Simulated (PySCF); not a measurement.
PySCF input (HF/def2-TZVPD):

```python
from pyscf import gto, scf, dft

mol = gto.M(
    atom='''
    C    -2.26163585    0.00599580   -0.66659812
    C    -1.17511488   -0.64352927   -0.18132495
    C     0.15782241   -0.30518451   -0.68231791
    Cl    1.36016912    0.48665590    0.66472698
    H    -3.17727422   -0.46858680   -0.24822704
    H    -1.17630929   -1.47493574    0.54328746
    H     0.11424523    0.46980119   -1.44108610
    H     0.79003334   -1.14312096   -0.97288706
    ''',
    basis='def2-tzvpd',
    charge=-1,
    spin=0,
    verbose=4,
)

mf = scf.RHF(mol).density_fit(auxbasis='def2-universal-jkfit')
mf.conv_tol = 1e-9
mf.max_cycle = 100
mf.max_memory = 1500
mf.kernel()
if not mf.converged:
    mf = mf.newton()
    mf.kernel(mf.make_rdm1())
mf.analyze()
```

Output:

```
PySCF version 2.14.0

[INPUT] verbose = 4
[INPUT] num. atoms = 8
[INPUT] num. electrons = 40
[INPUT] charge = -1
[INPUT] spin (= nelec alpha-beta = 2S) = 0
[INPUT] symmetry False subgroup None
[INPUT] Mole.unit = angstrom
[INPUT] Symbol           X                Y                Z      unit          X                Y                Z       unit  Magmom
[INPUT]  1 C     -2.261635850000   0.005995800000  -0.666598120000 AA   -4.273872349998   0.011330419898  -1.259687881950 Bohr   0.0
[INPUT]  2 C     -1.175114880000  -0.643529270000  -0.181324950000 AA   -2.220645288101  -1.216094073441  -0.342654495050 Bohr   0.0
[INPUT]  3 C      0.157822410000  -0.305184510000  -0.682317910000 AA    0.298241131219  -0.576715141360  -1.289393979786 Bohr   0.0
[INPUT]  4 Cl     1.360169120000   0.486655900000   0.664726980000 AA    2.570347119891   0.919646367904   1.256151939809 Bohr   0.0
[INPUT]  5 H     -3.177274220000  -0.468586800000  -0.248227040000 AA   -6.004178098441  -0.885500717586  -0.469081122311 Bohr   0.0
[INPUT]  6 H     -1.176309290000  -1.474935740000   0.543287460000 AA   -2.222902395882  -2.787224599933   1.026664506311 Bohr   0.0
[INPUT]  7 H      0.114245230000   0.469801190000  -1.441086100000 AA    0.215892195738   0.887795582095  -2.723258050918 Bohr   0.0
[INPUT]  8 H      0.790033340000  -1.143120960000  -0.972887060000 AA    1.492946641875  -2.160185541650  -1.838490093533 Bohr   0.0

nuclear repulsion = 130.260032607847
number of shells = 75
number of NR pGTOs = 272
number of NR cGTOs = 193
basis = def2-tzvpd
ecp = {}

******** <class 'pyscf.df.df_jk.DFRHF'> ********
method = DFRHF
initial guess = minao
damping factor = 0
level_shift factor = 0
DIIS = <class 'pyscf.scf.diis.CDIIS'>
diis_start_cycle = 1
diis_space = 8
diis_damp = 0
SCF conv_tol = 1e-09
SCF conv_tol_grad = None
SCF max_cycles = 100
direct_scf = False
Set gradient conv threshold to 3.16228e-05
Initial guess from minao.
******** <class 'pyscf.df.df.DF'> ********
auxbasis = def2-universal-jkfit
init E= -575.635953168025
  HOMO = -0.188992509549728  LUMO = -0.00638533562321442  gap/eV = 4.96899
cycle= 1 E= -575.319469291136  delta_E= 0.316  |g|= 0.462  |ddm|=  2.3
  HOMO = -0.0548001851947788  LUMO = 0.181509147426364  gap/eV = 6.43030
cycle= 2 E= -575.37595945616  delta_E= -0.0565  |g|= 0.269  |ddm|=  1.8
  HOMO = -0.111868774715695  LUMO = 0.178915110173136  gap/eV = 7.91263
cycle= 3 E= -575.394221404055  delta_E= -0.0183  |g|= 0.057  |ddm|= 0.459
  HOMO = -0.114493867129283  LUMO = 0.17864094088381  gap/eV = 7.97660
cycle= 4 E= -575.395973429423  delta_E= -0.00175  |g|= 0.0204  |ddm|= 0.267
  HOMO = -0.114616216971463  LUMO = 0.179055478041256  gap/eV = 7.99121
cycle= 5 E= -575.396159308275  delta_E= -0.000186  |g|= 0.00606  |ddm|= 0.0791
  HOMO = -0.11496082345673  LUMO = 0.179069201984454  gap/eV = 8.00096
cycle= 6 E= -575.396200386614  delta_E= -4.11e-05  |g|= 0.00271  |ddm|= 0.0558
  HOMO = -0.115256366691877  LUMO = 0.179072596333324  gap/eV = 8.00910
cycle= 7 E= -575.396207162454  delta_E= -6.78e-06  |g|= 0.000807  |ddm|= 0.0332
  HOMO = -0.115413121135557  LUMO = 0.179094181986883  gap/eV = 8.01395
cycle= 8 E= -575.396207693011  delta_E= -5.31e-07  |g|= 0.000314  |ddm|= 0.00971
[...]
cycle= 12 E= -575.396207811184  delta_E= -3.58e-10  |g|= 7.21e-06  |ddm|= 0.000161
  HOMO = -0.115478365287196  LUMO = 0.179110566569914  gap/eV = 8.01617
Extra cycle  E= -575.39620781124  delta_E= -5.53e-11  |g|= 4.47e-06  |ddm|= 4.17e-05
converged SCF energy = -575.39620781124
**** SCF Summaries ****
Total Energy =                        -575.396207811239719
Nuclear Repulsion Energy =             130.260032607846995
One-electron Energy =                -1057.455949252507480
Two-electron Energy =                  351.799708833420766
Two-electron Coulomb Energy =          396.443827099269299
DFT Exchange-Correlation Energy =      -44.644118265848533
HOMO-LUMO gap [eV] =                     8.016173141983289
**** MO energy ****
MO #1   energy= -104.63632710355   occ= 2
MO #2   energy= -11.126080376321   occ= 2
MO #3   energy= -11.017760329288   occ= 2
MO #4   energy= -10.9952976458703  occ= 2
MO #5   energy= -10.3639811495565  occ= 2
MO #6   energy= -7.83064084176918  occ= 2
MO #7   energy= -7.82972844124215  occ= 2
MO #8   energy= -7.82969707914111  occ= 2
MO #9   energy= -0.926192497766863 occ= 2
MO #10  energy= -0.83622077393856  occ= 2
MO #11  energy= -0.70389474642004  occ= 2
MO #12  energy= -0.535807540823679 occ= 2
MO #13  energy= -0.46674158322632  occ= 2
MO #14  energy= -0.371785226715709 occ= 2
MO #15  energy= -0.352612569863225 occ= 2
MO #16  energy= -0.317403916242771 occ= 2
MO #17  energy= -0.264527838750678 occ= 2
MO #18  energy= -0.261801003639168 occ= 2
MO #19  energy= -0.146286306561429 occ= 2
MO #20  energy= -0.115478365287196 occ= 2
MO #21  energy= 0.179110566569914  occ= 0
MO #22  energy= 0.206035276357703  occ= 0
MO #23  energy= 0.212237012491864  occ= 0
MO #24  energy= 0.225131368688948  occ= 0
MO #25  energy= 0.242246829772593  occ= 0
MO #26  energy= 0.251342890834394  occ= 0
MO #27  energy= 0.292880361717457  occ= 0
MO #28  energy= 0.307230418009345  occ= 0
MO #29  energy= 0.314791935424701  occ= 0
MO #30  energy= 0.330326182338835  occ= 0
MO #31  energy= 0.343555877694402  occ= 0
MO #32  energy= 0.358184092861815  occ= 0
MO #33  energy= 0.370349136876237  occ= 0
MO #34  energy= 0.381231545082872  occ= 0
MO #35  energy= 0.404616516484951  occ= 0
MO #36  energy= 0.416859387089168  occ= 0
MO #37  energy= 0.431565702891725  occ= 0
MO #38  energy= 0.449623774284744  occ= 0
MO #39  energy= 0.465234633127609  occ= 0
MO #40  energy= 0.466941141680453  occ= 0
MO #41  energy= 0.47385902635329   occ= 0
MO #42  energy= 0.483669819234546  occ= 0
MO #43  energy= 0.489089881510627  occ= 0
MO #44  energy= 0.495679409758753  occ= 0
MO #45  energy= 0.505781964047235  occ= 0
MO #46  energy= 0.524322483114823  occ= 0
MO #47  energy= 0.526318929989364  occ= 0
MO #48  energy= 0.540249504880938  occ= 0
MO #49  energy= 0.54185845977267   occ= 0
MO #50  energy= 0.550328556408533  occ= 0
MO #51  energy= 0.558350098525102  occ= 0
MO #52  energy= 0.574738728241015  occ= 0
MO #53  energy= 0.579222055106739  occ= 0
MO #54  energy= 0.58969358004341   occ= 0
MO #55  energy= 0.605652984409903  occ= 0
MO #56  energy= 0.619017228145057  occ= 0
MO #57  energy= 0.634275345841358  occ= 0
MO #58  energy= 0.637840030071527  occ= 0
MO #59  energy= 0.653009397329672  occ= 0
MO #60  energy= 0.658241995885223  occ= 0
MO #61  energy= 0.675840099950955  occ= 0
MO #62  energy= 0.681156000827632  occ= 0
MO #63  energy= 0.69423834166162   occ= 0
MO #64  energy= 0.705128730856156  occ= 0
MO #65  energy= 0.726577650198513  occ= 0
MO #66  energy= 0.74061356464191   occ= 0
MO #67  energy= 0.783943430244316  occ= 0
MO #68  energy= 0.794178798359727  occ= 0
MO #69  energy= 0.837235571267896  occ= 0
MO #70  energy= 0.851123510294629  occ= 0
MO #71  energy= 0.858942783113162  occ= 0
MO #72  energy= 0.874687994582387  occ= 0
MO #73  energy= 0.882674680642234  occ= 0
MO #74  energy= 0.915873283035836  occ= 0
MO #75  energy= 0.927053267602264  occ= 0
MO #76  energy= 0.941541846445822  occ= 0
MO #77  energy= 0.967728466558599  occ= 0
MO #78  energy= 0.978375671559762  occ= 0
MO #79  energy= 0.986301422665042  occ= 0
MO #80  energy= 0.996286831422349  occ= 0
MO #81  energy= 1.01614996786343   occ= 0
MO #82  energy= 1.03498771088858   occ= 0
MO #83  energy= 1.04355619159886   occ= 0
MO #84  energy= 1.06248247710449   occ= 0
MO #85  energy= 1.08713975850983   occ= 0
MO #86  energy= 1.10376628864226   occ= 0
MO #87  energy= 1.11641957965646   occ= 0
MO #88  energy= 1.12799425630793   occ= 0
MO #89  energy= 1.14536285701523   occ= 0
MO #90  energy= 1.17815046101016   occ= 0
MO #91  energy= 1.20239642042696   occ= 0
MO #92  energy= 1.23370582038845   occ= 0
MO #93  energy= 1.26964402084252   occ= 0
MO #94  energy= 1.3213530396621    occ= 0
MO #95  energy= 1.38600778710168   occ= 0
MO #96  energy= 1.46188805067593   occ= 0
MO #97  energy= 1.4733747937702    occ= 0
MO #98  energy= 1.48826487169496   occ= 0
MO #99  energy= 1.55790590355429   occ= 0
MO #100 energy= 1.5933611649143    occ= 0
MO #101 energy= 1.61359143505755   occ= 0
MO #102 energy= 1.65184190883892   occ= 0
MO #103 energy= 1.7253404188562    occ= 0
MO #104 energy= 1.75167005868778   occ= 0
MO #105 energy= 1.81330691688141   occ= 0
MO #106 energy= 1.87190100996925   occ= 0
MO #107 energy= 1.87966853892991   occ= 0
[...]
```

It need not be the lowest isomer of its formula. Whether it binds its extra electron was not tested at this geometry.
